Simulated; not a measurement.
Reaction (ligand exchange at the Si–N bond): `BN([SiH2]C)[Si](C)(C)C` + `NN` → `C[Si](C)(C)NN` + `BN[SiH2]C`

Isolated molecules relaxed with PBE0-D4/def2-TZVP; ΔE leaves out vibrations. CCSD(T)/CBS adds triple-zeta CCSD(T) − MP2 to the extrapolated MP2 energy (def2 sets, frozen cores). This one scheme is used for every species. DFT in def2-TZVPP. B3LYP here is the variant with VWN-RPA as its local correlation; programs differ in this. One conformer a species, not always the lowest.

```
             level  ΔE (kJ/mol)  difference from CCSD(T)/CBS
         revPBE-D4          8.1                         -0.5
         r2SCAN-D4          3.0                         -5.6
           PBE0-D4          6.0                         -2.6
        r2SCANh-D4          3.7                         -4.9
          BHLYP-D4          7.0                         -1.6
      CAM-B3LYP-D4          1.1                         -7.5
           ωB97M-V          5.5                         -3.1
            B2PLYP         -3.3                        -11.9
          PBE-QIDH          4.2                         -4.4
             B3LYP        -11.6                        -20.2
       HF/def2-SVP        -10.1                        -18.7
      MP2/def2-SVP          3.6                         -5.0
     CCSD/def2-SVP          1.5                         -7.1
SCS-MP2/def2-TZVPP          6.3                         -2.3
     HF/def2-QZVPP         -7.8                        -16.4
    CCSD/CBS(def2)          5.8                         -2.8
       CCSD(T)/CBS          8.6                            0
```

Largest T1 diagnostic among the species: 0.012.

The D4 term adds +16.3 kJ/mol with B3LYP and +9.7 kJ/mol with PBE0; it sums over pairs of atoms, weighted by their polarisabilities, and B3LYP, whose exchange is more repulsive, gets the larger term. Leaving LDA and LC-ωPBE aside and taking each functional with its dispersion term where it has one, the values spread over 11.4 kJ/mol, from B2PLYP to revPBE-D4. LDA lies +6.0 kJ/mol from PBE without D4.

CCSD(T)/CBS has its own doubt, a few kJ/mol and more with outer-core shells, so smaller differences from it don't rank the levels.

Wall times of runs on species here (6 to 24 atoms): revPBE-D4/def2-TZVPP single point (4 runs), 0.7 to 4.7 s each on 2 to 8 threads, plus one NVIDIA H100 GPU for one of the runs; CAM-B3LYP-D4/def2-TZVPP single point (4 runs), 0.85 to 15 s each on 2 to 8 threads, plus one NVIDIA H100 GPU for one of the runs; CCSD(T)/def2-SVP single point (4 runs), 0.35 to 16 s each on 2 to 8 threads, plus one NVIDIA H100 GPU for one of the runs; CCSD(T)/def2-QZVPP single point (2 runs), 17 s to 3.7 min each on 2 threads, plus one NVIDIA H100 GPU for one of the runs. They ran on AMD EPYC 7R13 or Arm Neoverse V2 (where recorded). Some hosts and some GPUs were shared, and the program was a development build.
